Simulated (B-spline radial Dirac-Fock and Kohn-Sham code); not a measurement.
## Scattering functions of Nd⁶⁺

System: neodymium as Nd⁶⁺ in the configuration [Kr] 4d10 4f2 5s2 5p4.

Input of the calculation (task.json; shells as n, l, electrons):

```json
{"items": [{
  "Z": 60,
  "q": 6,
  "cfg": [[1, 0, 2], [2, 0, 2], [2, 1, 6], [3, 0, 2], [3, 1, 6], [3, 2, 10], [4, 0, 2], [4, 1, 6], [4, 2, 10], [4, 3, 2], [5, 0, 2], [5, 1, 4]],
  "A": 142,
  "rrms": 4.9123,
  "do": ["scatter"],
  "s": [0.0, 0.08, 0.1, 0.12, 0.15, 0.18, 0.22, 0.26, 0.32, 0.39, 0.47, 0.58, 0.7, 0.85, 1.03, 1.25, 1.52, 1.85, 2.24, 2.72, 3.3, 4.01, 4.87],
  "pz": [0, 0.1, 0.15, 0.22, 0.32, 0.47, 0.68, 1.0, 1.5, 2.2, 3.2, 4.7, 6.9, 10.0, 15.0, 22.0, 32.0, 47.0, 69.0, 100.0, 150.0],
  "hv_scatter": [1000, 2000, 8047.8, 17479.3, 50000, 100000, 200000, 1000000]
}]}
```

Run with: `python xray_run.py task.json out`

Method: configuration-average Dirac-Fock orbitals. Computed with a radial finite-basis atomic code. f₀ is the Fourier transform of the spherical electron density, S the Waller-Hartree incoherent function, and s = sin θ/λ.

```csv
s (Å⁻¹),f₀,S
0,54.000,0.000
0.08,52.773,1.241
0.1,52.116,1.875
0.12,51.344,2.595
0.15,50.004,3.784
0.18,48.498,5.044
0.22,46.328,6.740
0.26,44.085,8.389
0.32,40.783,10.701
0.39,37.239,13.126
0.47,33.696,15.564
0.58,29.601,18.482
0.7,25.920,21.333
0.85,22.273,24.601
1.03,19.116,28.125
1.25,16.516,31.726
1.52,14.151,35.049
1.85,11.577,37.993
2.24,8.952,40.643
2.72,6.753,43.173
3.3,5.374,45.483
4.01,4.501,47.550
4.87,3.664,49.309
```

f₀ starts at the number of electrons, 54, and has fallen to half at s ≈ 0.66 Å⁻¹. The sum of ⟨r²⟩ over the electrons is 26.84 bohr².
